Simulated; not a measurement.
Ligand exchange: CuBr + BH2I → CuI + BH2Br

Species: CuBr (copper(i) bromide), singlet; BH2I `BI`, singlet; CuI, singlet; BH2Br `BBr`, singlet. The partners trade Br for I: Cu–Br and B–I bonds give way to Cu–I and B–Br.

Shapes, held fixed at every level: PBE0-D4/def2-TZVP. Programs: an electronic-structure code. The zero-point and thermal change to 298 K, harmonic and unscaled (PBE0-D4/def2-TZVP), is +1.0 kJ/mol.

Problem. Estimate ΔH(298 K) of this reaction.

Solution. wB97X-V/def2-TZVPP gives ΔH(298 K) = -33.9 kJ/mol; the levels span -44.9 to -33.9. The median of the levels is -35.1. No measured value is set beside it here. For atoms past krypton def2 sets carry core potentials with scalar relativity. Relativity is left out for Br unless named. Core time is wall time times threads, on shared x86 and Arm servers, and rough.

```json
{"level": "HF/def2-SVP", "kind": "Hartree–Fock", "ΔH(298 K) (kJ/mol)": "-44.9", "core time (sum over the molecules)": "–"}
{"level": "HF/def2-TZVPP", "kind": "Hartree–Fock", "ΔH(298 K) (kJ/mol)": "-36.8", "core time (sum over the molecules)": "–"}
{"level": "SPW92/def2-TZVPP", "kind": "LDA", "ΔH(298 K) (kJ/mol)": "-35.9", "core time (sum over the molecules)": "5.4 s"}
{"level": "PBE-D4/def2-TZVPP", "kind": "GGA", "ΔH(298 K) (kJ/mol)": "-34.0", "core time (sum over the molecules)": "10 s"}
{"level": "r2SCAN-D4/def2-TZVPP", "kind": "meta-GGA", "ΔH(298 K) (kJ/mol)": "-34.2", "core time (sum over the molecules)": "21 s"}
{"level": "B3LYP-D4/def2-TZVPP", "kind": "global hybrid", "ΔH(298 K) (kJ/mol)": "-35.1", "core time (sum over the molecules)": "14 s"}
{"level": "PBE0-D4/def2-TZVPP", "kind": "global hybrid", "ΔH(298 K) (kJ/mol)": "-35.1", "core time (sum over the molecules)": "11 s"}
{"level": "wB97X-V/def2-TZVPP", "kind": "range-separated hybrid", "ΔH(298 K) (kJ/mol)": "-33.9", "core time (sum over the molecules)": "29 s"}
```

Run times: 28 timed runs behind this (inputs of 2 to 4 atoms) took 0.35 to 19 s of wall time each (median 1.5 s), on 2 to 4 threads of AMD EPYC 7R13 or Arm Neoverse V1 (where recorded). Among them: PBE-D4/def2-TZVPP single point (3 runs), 0.6 to 1.4 s each; B3LYP-D4/def2-TZVPP single point (3 runs), 0.75 to 2.1 s each; r2SCAN-D4/def2-TZVPP single point (3 runs), 1.4 to 2.5 s each; PBE0-D4/def2-TZVP vibrational analysis (4 runs), 7.5 to 19 s each. Each time covers all that its run computed. Some hosts were shared with other jobs. The program was a development build.
